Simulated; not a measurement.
Values are calculated unless marked as measured or tabulated.
All-electron atom: Db3+ in [Rn] 5f14 6d2.

Level of theory: non-relativistic Kohn-Sham, OLYP, spin-unpolarised, spherical densities, point nucleus; relativity is left out, which matters for an element this heavy (a radial shooting solver on a logarithmic mesh with Libxc functionals).

Energy parts (eV):
total: -956251.91
kinetic: 956113.47
electron-nucleus: -2266156.76
Hartree: 368856.71
exchange-correlation: -15065.32

Orbitals (lengths in bohr, moments of r in powers of bohr; r(90%) holds 90 % of the orbital's charge):
orbital  occ.  eigenvalue (eV)      <r>  r(90%)
1s          2        -132209.1  0.01439  0.0256
2s          2        -23582.16  0.05992  0.0916
2p          6        -22919.99  0.05045  0.0812
3s          2        -6225.156   0.1477   0.215
3p          6        -5891.220   0.1396   0.207
3d         10        -5267.536   0.1203   0.185
4s          2        -1699.641   0.3078   0.437
4p          6        -1538.140   0.3052   0.437
4d         10        -1235.159   0.2972   0.436
4f         14        -809.2047   0.2767   0.421
5s          2        -402.8551   0.6133   0.862
5p          6        -334.8940   0.6317   0.894
5d         10        -212.8820   0.6789   0.981
6s          2         -78.1369    1.355    1.92
5f         14         -63.1131   0.8429    1.30
6p          6         -58.1571    1.494    2.14
6d          2         -28.6678    2.002    2.99

The highest occupied level is 6d at -28.668 eV. The electron density at the nucleus is 8.389e+05 e/bohr^3. Summed over all electrons, <r^2> = 52.17 bohr^2, which gives a Langevin (diamagnetic) susceptibility term of -41.3 x 10^-6 cm^3/mol. The density falls to 0.001 e/bohr^3 at r = 3.57 bohr.

Timing: the run behind this took 0.19 s (wall time) on one thread (processor not recorded).
